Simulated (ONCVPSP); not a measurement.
## Mn (Z = 25): ONCV pseudisation with PBEsol, scalar-relativistic reference atom.

manganese, optimised norm-conserving Vanderbilt (ONCV), made with ONCVPSP 4.0.1 (PBEsol, scalar-relativistic). Core [Ne] 3s2, reference 3p6 3d5 4s1.75 4p0.25. Waves: 4s: rc 2.65 bohr, ncon 4, nbas 7, qcut 2.5 1/bohr, 2 projectors, debl 3 Ha; 3p+4p: rc 1.45 bohr, ncon 5, nbas 9, qcut 7.5 1/bohr, 2 projectors; 3d: rc 1.90 bohr, ncon 4, nbas 9, qcut 7.2 1/bohr, 3 projectors, debl 1.5 Ha. Local part: polynomial inside 1.40 bohr (lpopt 2, dvloc0 4 Ha). Core correction: Teter function, fcfact 6, rcfact 1.55.

All-electron outer shells of the reference configuration (PBEsol, scalar-relativistic, ld1.x):

```tsv
shell	level (eV)	outermost node (bohr)	outermost maximum (bohr)
2p	-630.17	–	0.19
3s	-86.07	0.34	0.74
3p	-54.91	0.31	0.75
3d	-7.21	–	0.76
4s	-5.39	1.05	2.51
4p	-1.56	1.16	3.38
```

Calculated quality:

* Cutoffs needed: 26 Ha and 56 Ha (the cutoffs (Ha) at which the residual kinetic energy of the hardest occupied pseudo-wave falls to 1 and 0.1 mHa per electron)
* Ghost test: no bound ghost flagged; GHOST(+) flagged for s at 112.8 eV
* Configuration tests: 1 of 4 tests not solved or not reliable
* rms error of d²Exc/dni dnj: 2.86 mHa without and 1.13 mHa with the model core

Generation and tests took about 4.7 s on one core of a shared server CPU.
